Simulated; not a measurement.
Program: an electronic-structure code. Geometries: PBE0-D4/def2-TZVP. ΔE: electronic, gas phase. CCSD(T)/CBS adds triple-zeta CCSD(T) − MP2 to the extrapolated MP2 energy (def2 sets, frozen cores). For Ge outer-core shells are correlated without core-valence functions, which leaves a few kJ/mol of doubt a bond. Scalar relativity is left out up to krypton. Each species was taken in one conformer, which may not be the lowest.

`[BH2][Zn][CH2]C` + `C=C[NH][GeH3]` → `BC(=C)[NH][GeH3]` + `C[CH2][ZnH]`  (formal exchange of groups at a B–Zn bond)

```tsv
species	CCSD/CBS(def2) energy (Eh)
`[BH2][Zn][CH2]C`	-1883.40015
`C=C[NH][GeH3]`	-2211.06879
`BC(=C)[NH][GeH3]`	-2236.44510
`C[CH2][ZnH]`	-1858.04213
```

Q: Work out ΔE.

A: ΔE = (-2236.44510) + (-1858.04213) − (-1883.40015) − (-2211.06879) = -0.01829 Eh = -48.0 kJ/mol. CCSD(T)/CBS gives -51.8 kJ/mol.

Largest T1 diagnostic among the species: 0.013.

In def2-TZVPP, CCSD(T) changes the Hartree–Fock value by −8.7 kJ/mol (the triples alone add −3.8 kJ/mol) and MP2 by −11.9 kJ/mol. The D4 term adds −8.0 kJ/mol with B3LYP and −4.2 kJ/mol with PBE0; it sums over pairs of atoms, weighted by their polarisabilities, and B3LYP, whose exchange is more repulsive, gets the larger term.

B3LYP here is the variant with VWN-RPA as its local correlation; programs differ in this.

Wall-clock times of runs on species here (9 to 13 atoms): PBE0-D4/def2-TZVPP single point (4 runs), 2 to 3.6 s each on 2 to 4 threads, plus one NVIDIA H100 GPU for one of the runs; PBE0-D4/def2-TZVP vibrational analysis (2 runs), 71 s to 2.2 min each on 4 threads. They ran on various AMD EPYC and Arm Neoverse processors. The hosts and some GPUs were shared with other jobs. The program was a development build.
